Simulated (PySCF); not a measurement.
Isomers of C3H5N. Isolated molecules, 0 K electronic values unless said otherwise. One relaxed conformer stands for each flexible species; it need not be the lowest. Strings in code marks are SMILES.

The HOMO from two functionals at the same geometries (B3LYP-D3(BJ)/def2-TZVP), both in PySCF: PBE-D3(BJ)/def2-TZVP and B3LYP-D3(BJ)/def2-TZVP. B3LYP has the VWN-RPA correlation part, as in Gaussian. 

```tsv
species	B3LYP-D3(BJ)/def2-TZVP (eV)
`NC1=CC1`	-5.67
`C=C=CN`	-5.83
`C#CCN`	-6.88
`C1CNC=1`	-5.99
`C#CNC`	-6.01
`N=C1CC1`	-6.88
```

Problem. What does PBE-D3(BJ)/def2-TZVP give for each?

Solution. 
- `NC1=CC1`: -4.73
- `C=C=CN`: -4.85
- `C#CCN`: -5.62
- `C1CNC=1`: -5.01
- `C#CNC`: -5.01
- `N=C1CC1`: -5.68
Over these rows, drawn at random from the members with no instability flagged (it was tested for open shells, ions and some series alone), PBE minus B3LYP-D3(BJ): mean +1.06 eV, from +0.94 eV to +1.27 eV.
